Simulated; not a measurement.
Cartesian coordinates in Å:
```
C -0.570 0.776 2.010
C -0.711 1.032 0.516
In 0.299 -0.428 -0.698
N 0.550 -0.412 -2.702
S 1.458 -2.226 0.398
H 0.476 0.785 2.328
H -0.983 -0.193 2.298
H -1.094 1.539 2.594
H -0.306 2.009 0.240
H -1.761 1.035 0.211
H -0.099 0.100 -3.279
H 0.818 -1.265 -3.168
H 1.921 -2.751 -0.748
```

Charge 0, multiplicity 1. In takes the def2 core potential.

Task: List the ωB97M-V/def2-TZVPP orbital energies in eV. (Best estimate.)

Result: Computed: Occupied: -2426.20, -393.84, -281.57, -281.32, -220.16, -163.27, -163.19, -163.11, -130.99, -87.44, -87.21, -87.12, -25.87, -24.33, -24.08, -23.80, -23.74, -23.42, -23.36, -21.85, -19.74, -15.43, -15.00, -14.73, -13.78, -13.03, -12.92, -12.26, -10.74, -9.69, -9.57, -9.12. Lowest empty: 0.78, 1.08, 1.54, 1.69, 2.68, 2.84, 3.98, 4.21.

Wall time of a run on this molecule (13 atoms): wB97M-V/def2-TZVPP single point, 7.5 s. It ran on one NVIDIA H100 GPU, with 2 threads of AMD EPYC 7R13. The host and GPU were shared, and the program was a development build.
